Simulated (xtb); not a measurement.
p-cresol (C$_{7}$H$_{8}$O), singlet, geometry from GFN2-xTB. Base run: GFN2-xTB in xtb.

Geometry (Å):
```xyz
16

C     -2.8349     0.1165     0.3992
C     -1.3512     0.0425     0.1954
C     -0.4808     0.6982     1.0546
C      0.8875     0.6503     0.8578
C      1.4123    -0.0609    -0.2130
O      2.7531    -0.1381    -0.4468
C      0.5500    -0.7220    -1.0811
C     -0.8133    -0.6660    -0.8729
H     -3.3203    -0.7882     0.0403
H     -3.0758     0.2527     1.4509
H     -3.2471     0.9615    -0.1537
H     -0.8749     1.2550     1.8928
H      1.5523     1.1662     1.5391
H      3.2289     0.3619     0.2270
H      0.9680    -1.2730    -1.9085
H     -1.4736    -1.1841    -1.5534
```
All else is at xtb's defaults.
Base energy -23.12436 Eh.

The base run was repeated with changes; each row names its change, and settings that it needs were set with it.

```csv
change,ΔE vs base (eV),SCF cycles,dipole (D)
base,0.00,11,1.59
charge = 0; multiplicity = 3,4.44,15,1.57
charge = 0; multiplicity = 5,9.53,12,1.50
charge = 1; multiplicity = 2,13.08,12,-
charge = 1; multiplicity = 4,18.06,16,-
charge = 2; multiplicity = 1,31.78,13,-
charge = -1; multiplicity = 2,-2.80,14,-
```

All states are at the same geometry, so the differences are vertical. In GFN-xTB differences between charges lack an empirical shift and aren't ionisation energies, and spin states lack spin polarisation.
